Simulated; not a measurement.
The numbers below are computed, except where a source is named.
Q: The dubnium ion Db13+ is in [Hg] 5f11 6p1. Code: a radial shooting solver on a logarithmic mesh with Libxc functionals. Model: scalar-relativistic Kohn-Sham, LDA (Slater exchange, Perdew-Wang correlation), spin-polarised, spherical densities, finite nucleus; Fermi nuclear charge, rms radius of each element as measured or else 0.836 A^(1/3) + 0.57 fm. Open shells are filled with parallel spins first. One electron is removed from 5f, 6s, 5d, 6p in turn, with full relaxation. Which removal costs least, and what does each cost?

A: 6p 243.53 eV; 5f 253.44 eV; 6s 301.45 eV; 5d 419.04 eV. The 6p electron leaves first.

Cost: 5 timed runs behind this took 0.31 to 0.33 s of wall time each (median 0.33 s), on one thread (processor not recorded).
